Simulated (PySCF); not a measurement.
**Potential energy of AtC along the bond**

Set-up: basis At def2-SVPD with ECP60, C def2-SVPD; scalar-relativistic core potentials; PySCF 2.14. Energies in eV from At + C in their ground configurations at the same level. State: ²Π (doublet), unpaired electrons π ↑.

All columns are PBE0. A positive dipole means At(−)C(+).

| R (Å) | E (eV) | μ (D) | Mulliken charge on At (basis-dependent) | HOMO (eV) | LUMO (eV) | Mayer bond order | ⟨S²⟩ |
| --- | --- | --- | --- | --- | --- | --- | --- |
| 1.851 | -1.682 | -2.99 | 0.43 | -5.62 | -3.06 | 1.76 | 0.76 |
| 1.937 | -2.248 | -2.70 | 0.38 | -5.87 | -3.25 | 1.71 | 0.76 |
| 2.023 | -2.553 | -2.39 | 0.33 | -6.10 | -3.44 | 1.66 | 0.76 |
| 2.087 | -2.658 | -2.14 | 0.30 | -6.27 | -3.59 | 1.63 | 0.76 |
| 2.152 | -2.685 | -1.89 | 0.26 | -6.43 | -3.73 | 1.60 | 0.76 |
| 2.217 | -2.652 | -1.63 | 0.23 | -6.59 | -3.87 | 1.57 | 0.76 |
| 2.303 | -2.539 | -1.30 | 0.18 | -6.77 | -4.06 | 1.53 | 0.76 |
| 2.410 | -2.325 | -0.89 | 0.12 | -6.96 | -4.28 | 1.48 | 0.77 |
| 2.539 | -2.006 | -0.43 | 0.06 | -7.11 | -4.54 | 1.41 | 0.79 |
| 2.712 | -1.548 | 0.11 | 0.00 | -7.20 | -4.85 | 1.30 | 0.85 |

A fit through these points gives, at Re = 2.146 Å, μ = -1.91 D and dμ/dR = 3.92 D/Å; the reduced mass is 11.35 u.

Task: How strong is the fundamental in the double-harmonic approximation, I = 42.26·(dμ/dR)²/μred km/mol?

Result: I = 42.26·(3.92)²/11.35 = 57.2 km/mol at PBE0.

These are scalar-relativistic numbers at best; spin–orbit coupling would shift them, the dissociation energy most. The state was picked by a PBE0 search and need not be the measured ground state.
